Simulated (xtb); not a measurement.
Relaxation of H8O2Si3 (intended: SMILES O[SiH2][Si@H](O)[SiH3]; bond Si2-H8 stretched by 1.4 A). Method: GFN2-xTB as run in xtb 6.7.1.

```bash
xtb start.xyz --gfn 2 --chrg 0 --uhf 0 --ohess vtight --cycles 600 --iterations 500
```

```xyz
13

O     -1.832438     0.938198    -1.245837
Si    -0.207896     1.410184    -0.957076
Si     0.930164    -0.316130    -0.112488
O      0.898116    -1.626391    -1.220838
Si    -0.011885    -0.938470     1.813958
H     -2.200163     0.744302    -0.346997
H     -0.181477     2.526080     0.000234
H      1.003241     2.231030    -3.426362
H      2.322808     0.087237     0.130894
H     -0.062957    -1.837591    -1.333612
H      0.013662     0.191350     2.754370
H     -1.404674    -1.337498     1.563763
H      0.733619    -2.072179     2.379967
```

Output:

```
   -------------------------------------------------
          |                Calculation Setup                |
           -------------------------------------------------

          program call               : xtb start.xyz --gfn 2 --chrg 0 --uhf 0 --ohess vtight --cycles 600 --iterations 500
          coordinate file            : start.xyz


molecular fragmentation (1/2 indicates fragments):
1111111211111
# atoms in fragment 1/2:    12     1
 fragment masses (1/2) :      123.31        1.01
CMA distance (Bohr)    :   7.845
constraining FC (au)   :  0.0500

           -------------------------------------------------
          |                 G F N 2 - x T B                 |
           -------------------------------------------------

        Reference                      10.1021/acs.jctc.8b01176
      * Hamiltonian:
        H0-scaling (s, p, d)           1.850000    2.230000    2.230000
        zeta-weighting                 0.500000
      * Dispersion:
        s8                             2.700000
        a1                             0.520000
        a2                             5.000000
        s9                             5.000000
      * Repulsion:
        kExp                           1.500000    1.000000
        rExp                           1.000000
      * Coulomb:
        alpha                          2.000000
        third order                    shell-resolved
        anisotropic                    true
        a3                             3.000000
        a5                             4.000000
        cn-shift                       1.200000
        cn-exp                         4.000000
        max-rad                        5.000000


          ...................................................
          :                      SETUP                      :
          :.................................................:
          :  # basis functions                  46          :
          :  # atomic orbitals                  43          :
          :  # shells                           21          :
          :  # electrons                        32          :
          :  max. iterations                   500          :
          :  Hamiltonian                  GFN2-xTB          :
          :  restarted?                      false          :
          :  GBSA solvation                  false          :
          :  PC potential                    false          :
          :  electronic temp.          300.0000000     K    :
          :  accuracy                    1.0000000          :
          :  -> integral cutoff          0.2500000E+02      :
          :  -> integral neglect         0.1000000E-07      :
          :  -> SCF convergence          0.1000000E-05 Eh   :
          :  -> wf. convergence          0.1000000E-03 e    :
          :  Broyden damping             0.4000000          :
          :  net charge                          0          :
          :  unpaired electrons                  0          :
          ...................................................

 iter      E             dE          RMSdq      gap      omega  full diag
   1    -17.2455906 -0.172456E+02  0.735E+00    2.21       0.0  T
   2    -17.3444652 -0.988746E-01  0.530E+00    1.20       1.0  T
   3    -17.3967988 -0.523337E-01  0.340E+00    1.82       1.0  T
   4    -17.3220893  0.747095E-01  0.456E+00    1.17       1.0  T
   5    -17.4380298 -0.115941E+00  0.205E+00    1.15       1.0  T
   6    -17.4369304  0.109941E-02  0.170E+00    1.14       1.0  T
   7    -17.4490915 -0.121611E-01  0.311E-01    1.22       1.0  T
   8    -17.4494631 -0.371542E-03  0.181E-01    1.21       1.0  T
   9    -17.4494041  0.589924E-04  0.130E-01    1.20       1.0  T
  10    -17.4494538 -0.497240E-04  0.598E-02    1.22       1.0  T
  11    -17.4494758 -0.219789E-04  0.215E-02    1.21       1.3  T
  12    -17.4494761 -0.341190E-06  0.111E-02    1.21       2.5  T
  13    -17.4494758  0.295710E-06  0.888E-03    1.21       3.1  T
  14    -17.4494762 -0.356435E-06  0.339E-03    1.21       8.2  T
  15    -17.4494762 -0.430374E-07  0.110E-03    1.21      25.1  T
  16    -17.4494762  0.256247E-08  0.875E-04    1.21      31.7  T
  17    -17.4494762 -0.467335E-08  0.102E-04    1.21     272.9  T

   *** convergence criteria satisfied after 17 iterations ***

         #    Occupation            Energy/Eh            Energy/eV
      -------------------------------------------------------------
         1        2.0000           -0.8217265             -22.3603
       ...           ...                  ...                  ...
        10        2.0000           -0.4815853             -13.1046
        11        2.0000           -0.4749703             -12.9246
        12        2.0000           -0.4565205             -12.4226
        13        2.0000           -0.4519820             -12.2991
        14        2.0000           -0.4065781             -11.0636
        15        2.0000           -0.3830439             -10.4232
[...]

      molecular mass/u    :      124.3188320
   center of mass at/Å    :        0.0383866       0.1331700      -0.0706732
  moments of inertia/u·Å² :        0.1783569E+03   0.3330739E+03   0.4747905E+03
rotational constants/cm⁻¹ :        0.9451629E-01   0.5061229E-01   0.3550541E-01

 * 12 selected distances

     #   Z          #   Z                                           value/Å
     1   8 O        2  14 Si                                      1.6338493
     2  14 Si       3  14 Si                                      2.3132835
     3  14 Si       4   8 O                                       1.6420372
     3  14 Si       5  14 Si                                      2.3237555 (max)
     1   8 O        6   1 H                                       0.9510627 (min)
     2  14 Si       7   1 H                                       1.4718321
     2  14 Si       8   1 H                                       1.4648390
     3  14 Si       9   1 H                                       1.4730018
     4   8 O       10   1 H                                       0.9515417
     5  14 Si      11   1 H                                       1.4693931
     5  14 Si      12   1 H                                       1.4704779
     5  14 Si      13   1 H                                       1.4669087

 * 4 distinct bonds (by element types)

   Z      Z             #   av. dist./Å        max./Å        min./Å
   1 H    8 O           2     0.9513022     0.9515417     0.9510627
   1 H   14 Si          6     1.4694088     1.4730018     1.4648390
   8 O   14 Si          2     1.6379433     1.6420372     1.6338493
  14 Si  14 Si          2     2.3185195     2.3237555     2.3132835

           -------------------------------------------------
          |               Frequency Printout                |
           -------------------------------------------------
 projected vibrational frequencies (cm⁻¹)
eigval :       -0.00    -0.00     0.00     0.00     0.00     0.00
eigval :      -11.31    41.66    73.62   166.41   168.45   197.55
eigval :      218.58   251.43   377.27   390.32   417.39   443.04
eigval :      501.17   604.78   618.29   671.00   731.06   767.73
eigval :      772.28   793.80   810.39   820.20   829.75   855.12
eigval :      872.44  2146.72  2164.84  2192.40  2197.86  2222.23
eigval :     2235.26  3694.28  3702.21
 reduced masses (amu)
   1: 21.96   2: 21.46   3: 20.27   4: 21.16   5: 22.92   6: 20.91   7: 14.47   8:  1.66
   9: 19.19  10: 15.55  11: 16.18  12: 17.47  13:  6.00  14:  4.75  15: 19.64  16:  4.76
  17:  9.58  18:  8.21  19: 22.11  20:  4.20  21:  2.77  22:  2.34  23:  3.52  24:  5.33
Molecule has no symmetry elements
It seems to be the C1 point group
  25:  4.10  26:  2.24  27:  1.91  28:  3.57  29:  3.28  30: 17.54  31: 18.96  32:  1.86
  33:  1.94  34:  1.96  35:  1.84  36:  1.76  37:  1.78  38:  1.88  39:  1.89
 IR intensities (km·mol⁻¹)
   1:  0.00   2:  0.00   3:  0.00   4:  0.00   5:  0.00   6:  0.01   7:  2.29   8:  0.05
   9:  2.91  10: 29.78  11:  8.32  12:  2.53  13: 83.99  14:147.22  15: 12.61  16:  4.29
  17: 12.21  18: 39.79  19:  2.58  20:404.76  21: 86.40  22: 23.81  23:249.65  24:611.72
  25:206.24  26:556.21  27:140.61  28: 69.08  29: 60.59  30:143.64  31:205.21  32: 88.80
  33:413.74  34:539.42  35:324.04  36:257.78  37:361.00  38: 10.98  39:  8.01
 Raman intensities (Ä⁴*amu⁻¹)
   1:  0.00   2:  0.00   3:  0.00   4:  0.00   5:  0.00   6:  0.00   7:  0.00   8:  0.00
   9:  0.00  10:  0.00  11:  0.00  12:  0.00  13:  0.00  14:  0.00  15:  0.00  16:  0.00
  17:  0.00  18:  0.00  19:  0.00  20:  0.00  21:  0.00  22:  0.00  23:  0.00  24:  0.00
  25:  0.00  26:  0.00  27:  0.00  28:  0.00  29:  0.00  30:  0.00  31:  0.00  32:  0.00
  33:  0.00  34:  0.00  35:  0.00  36:  0.00  37:  0.00  38:  0.00  39:  0.00
 output can be read by thermo (or use thermo option).
 writing <g98.out> molden fake output.
 recommended (thermochemical) frequency scaling factor: 1.0
           -------------------------------------------------
          |             Thermodynamic Functions             |
           -------------------------------------------------

c1  symmetry found (for desy threshold:  0.10E+00) used in thermo
 inverting freq            1   11.308388588238664

          ...................................................
          :                      SETUP                      :
          :.................................................:
          :  # frequencies                          33      :
          :  # imaginary freq.                       0      :
          :  linear?                             false      :
          :  only rotor calc.                    false      :
          :  symmetry                               c1      :
          :  rotational number                       1      :
          :  scaling factor                  1.0000000      :
          :  rotor cutoff                   50.0000000 cm⁻¹ :
          :  imag. cutoff                  -20.0000000 cm⁻¹ :
          :.................................................:

    mode    ω/cm⁻¹     T·S(HO)/kcal·mol⁻¹    T·S(FR)/kcal·mol⁻¹   T·S(vib)
   ------------------------------------------------------------------------
       1     11.31    -2.31566 (  0.26%)    -1.49557 ( 99.74%)    -1.49771
       2     41.66    -1.54402 ( 32.52%)    -1.11026 ( 67.48%)    -1.25130
       3     73.62    -1.20874 ( 82.46%)    -0.94173 ( 17.54%)    -1.16190
       4    166.41    -0.73813 ( 99.19%)    -0.70026 (  0.81%)    -0.73782
       5    168.45    -0.73129 ( 99.23%)    -0.69665 (  0.77%)    -0.73102
       6    197.55    -0.64276 ( 99.59%)    -0.64945 (  0.41%)    -0.64279
       7    218.58    -0.58760 ( 99.73%)    -0.61949 (  0.27%)    -0.58769
       8    251.43    -0.51298 ( 99.84%)    -0.57802 (  0.16%)    -0.51308
   ------------------------------------------------------------------------

   temp. (K)  partition function   enthalpy   heat capacity  entropy
                                   cal/mol     cal/K/mol   cal/K/mol   J/K/mol
 298.15  VIB  0.113E+05             4979.415     29.060     31.370
         ROT  0.406E+06              888.752      2.981     28.643
         INT  0.460E+10             5868.168     32.041     60.013
         TR   0.134E+28             1481.254      4.968     40.349
         TOT                        7349.4214    37.0093   100.3614   419.9122

       T/K    H(0)-H(T)+PV         H(T)/Eh          T*S/Eh         G(T)/Eh
   ------------------------------------------------------------------------
    298.15    0.117120E-01    0.868023E-01    0.476850E-01    0.391174E-01
   ------------------------------------------------------------------------

         :::::::::::::::::::::::::::::::::::::::::::::::::::::
         ::                  THERMODYNAMIC                  ::
         :::::::::::::::::::::::::::::::::::::::::::::::::::::
         :: total free energy         -17.435100729116 Eh   ::
         ::.................................................::
         :: total energy              -17.474218104466 Eh   ::
         :: zero point energy           0.075090282085 Eh   ::
         :: G(RRHO) w/o ZPVE           -0.035972906735 Eh   ::
         :: G(RRHO) contrib.            0.039117375350 Eh   ::
         :::::::::::::::::::::::::::::::::::::::::::::::::::::
imag cut-off (cm-1) :    5.00
 found            1  significant imaginary frequency
 writing imag mode distorted coords to xtbhess.xyz
 for further optimization.

optimized geometry written to: xtbopt.xyz


           -------------------------------------------------
          | TOTAL ENERGY              -17.474218104466 Eh   |
          | TOTAL ENTHALPY            -17.387415773813 Eh   |
          | TOTAL FREE ENERGY         -17.435100729116 Eh   |
          | GRADIENT NORM               0.000967841233 Eh/α |
          | HOMO-LUMO GAP               3.719393717815 eV   |
           -------------------------------------------------
```

The run did not converge; its last values are not results. Cause: the optimiser ran out of steps.
